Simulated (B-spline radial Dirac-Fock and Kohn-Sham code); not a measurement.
How the binding energies of Ac⁸⁺ add up

System: Ac⁸⁺, [Xe] 4f14 5d10 6s2 6p1; nuclear rms radius 5.6697 fm (A = 227).

Method: Dirac-Fock energy differences between relaxed states, corrected for Breit and QED terms. Computed with a radial B-spline solver. The model has no electron correlation. Energies are counted from the vacuum level.

All terms are in eV, carry their sign (relaxation lowers the binding energy) and add up to the binding energy; ⟨r⟩ is the mean radius of the orbital in the initial state.

| subshell | −ε (Koopmans) | relaxation | Breit | QED | binding energy | ⟨r⟩ (bohr) |
| --- | --- | --- | --- | --- | --- | --- |
| K (1s) | 107613.9 | -97.67 | -427.55 | -227.58 | 106861.1 | 0.014 |
| L1 (2s) | 20106.4 | -56.98 | -52.06 | -36.83 | 19960.5 | 0.059 |
| L2 (2p1/2) | 19341.4 | -62.57 | -86.15 | -2.29 | 19190.4 | 0.048 |
| L3 (2p3/2) | 16087.4 | -57.11 | -47.20 | -4.60 | 15978.5 | 0.058 |
| M1 (3s) | 5166.0 | -30.45 | -10.09 | -8.66 | 5116.8 | 0.154 |
| M2 (3p1/2) | 4820.0 | -31.96 | -17.14 | -0.78 | 4770.1 | 0.146 |
| M3 (3p3/2) | 4068.8 | -28.97 | -8.71 | -1.21 | 4029.9 | 0.163 |
| M4 (3d3/2) | 3518.6 | -32.53 | -7.50 | 0.63 | 3479.2 | 0.141 |
| M5 (3d5/2) | 3364.8 | -31.52 | -4.89 | 0.24 | 3328.7 | 0.146 |
| N1 (4s) | 1399.2 | -11.91 | -2.23 | -2.25 | 1382.8 | 0.337 |
| N2 (4p1/2) | 1243.8 | -12.03 | -3.90 | -0.14 | 1227.8 | 0.337 |
| N3 (4p3/2) | 1048.9 | -10.47 | -1.68 | -0.26 | 1036.4 | 0.371 |
| N4 (4d3/2) | 799.1 | -10.64 | -1.17 | 0.19 | 787.4 | 0.370 |
| N5 (4d5/2) | 762.6 | -10.17 | -0.56 | 0.10 | 752.0 | 0.380 |
| N6 (4f5/2) | 433.8 | -10.78 | 0.08 | 0.17 | 423.2 | 0.375 |
| N7 (4f7/2) | 424.7 | -10.53 | 0.34 | 0.13 | 414.6 | 0.380 |
| O1 (5s) | 387.0 | -2.87 | -0.45 | -0.52 | 383.2 | 0.718 |
| O2 (5p1/2) | 325.9 | -2.71 | -0.78 | -0.01 | 322.4 | 0.752 |
| O3 (5p3/2) | 282.0 | -2.17 | -0.28 | -0.03 | 279.5 | 0.825 |
| O4 (5d3/2) | 189.1 | -1.77 | -0.12 | 0.06 | 187.3 | 0.927 |
| O5 (5d5/2) | 182.6 | -1.62 | -0.01 | 0.04 | 181.0 | 0.955 |
| P1 (6s) | 131.4 | -0.35 | -0.10 | -0.12 | 130.9 | 1.502 |
| P2,3 (6p) | 108.0 | -0.20 | -0.10 | 0.00 | 107.7 | 1.760 |

For the deepest level, K (1s), the Breit terms make up -0.400 % of the binding energy, QED -0.213 % and orbital relaxation -0.091 %.

Spin-orbit splittings: 2p 3211.9 eV, 3p 740.2 eV, 3d 150.5 eV, 4p 191.3 eV, 4d 35.45 eV, 4f 8.59 eV, 5p 42.89 eV, 5d 6.32 eV.

Going to the tabulated ground configuration of the next ion removes an electron from P2,3 (6p), computed at 107.7 eV. NIST lists 113.9 ± 2.2 eV as the ionisation energy of this species (theoretical), +6.18 eV from the computed value. Where a p, d or f shell is open in either ion the computed value averages over both j values and all terms, while the table refers to the lowest levels; that difference holds spin-orbit splitting (largest in heavy or highly charged ions), term energies where several electrons share open shells, and correlation, and it can reach 10 % or more.
